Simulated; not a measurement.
A nudged elastic band was laid between two geometries of BrH + H4Sn (7 atoms, charge 0, multiplicity 1).

Method: RKS PBE0-D4/def2-SVP.

- movable images: 7
- climbing image: yes
- spring: 5.0 eV/Å²
- optimiser: quadratic models (default)
- start path: through a guess of the saddle point
- force threshold: 0.05 eV/Å
- iteration limit: 60
- end points: relaxed

Image 0:

```xyz
7
Properties=species:S:1:pos:R:3
Sn 0.311 0.000 -0.157
H 0.185 0.000 1.556
H 1.970 0.000 -0.577
H -0.448 1.403 -0.767
H -0.448 -1.403 -0.767
Br -3.349 0.000 1.876
H -1.973 0.000 2.245
```

Image 8:

```xyz
7
Properties=species:S:1:pos:R:3
Sn -0.469 0.000 -0.753
H 0.061 0.000 3.503
H 0.836 0.000 0.346
H -0.526 1.418 -1.701
H -0.526 -1.418 -1.701
Br -2.554 0.000 0.635
H -0.573 0.000 3.080
```

Problem. What changes between the two ends?

Solution. Bonds broken: Sn1–H2, Br6–H7. Bonds formed: Sn1–Br6, H2–H7. BrH + H4Sn becomes BrH3Sn + H2.

Problem. Give the energies along the band, and the barrier.

Solution. The run converged. The highest image is number 3 of 0 to 8, 1.14 eV above the first end and 1.88 eV above the last; the last end lies 0.74 eV below the first. A vibrational analysis at the climbing image gives one clearly imaginary mode, 934i cm⁻¹: a first-order saddle point. The orbitals stay closed-shell, which can raise the energy where a bond breaks towards radicals; this wasn't checked here.

| image | path coordinate (Å) | energy (eV) | Sn1–H2 (Å) | Br6–H7 (Å) | Sn1–Br6 (Å) |
| --- | --- | --- | --- | --- | --- |
| 0 | 0.00 | 0.00 | 1.72 | 1.42 | 4.19 |
| 1 | 0.59 | 0.04 | 1.73 | 1.44 | 3.77 |
| 2 | 1.18 | 0.41 | 1.77 | 1.49 | 3.29 |
| 3 | 1.77 | 1.14 | 1.99 | 1.85 | 2.97 |
| 4 | 2.36 | 0.47 | 2.33 | 2.19 | 2.69 |
| 5 | 2.95 | -0.21 | 2.73 | 2.43 | 2.55 |
| 6 | 3.54 | -0.58 | 3.18 | 2.64 | 2.51 |
| 7 | 4.14 | -0.72 | 3.72 | 2.91 | 2.51 |
| 8 | 4.73 | -0.74 | 4.29 | 3.15 | 2.50 |

Problem. What is the geometry of the highest image?

Solution. 
```xyz
7
Properties=species:S:1:pos:R:3
Sn -0.176 0.000 -0.133
H -0.041 0.000 1.858
H 1.550 0.000 -0.022
H -0.689 1.487 -0.774
H -0.689 -1.487 -0.774
Br -2.743 0.000 1.364
H -0.964 0.000 1.889
```

Problem. What are the harmonic wavenumbers there?

Solution. 934i, 102, 180, 465, 510, 658, 708, 744, 916, 954, 1326, 1883, 1969, 2002, 2164 cm⁻¹.

Run time: 4.6 min on 1 thread of Arm Neoverse V1, on a shared host, peak memory 0.21 GiB.
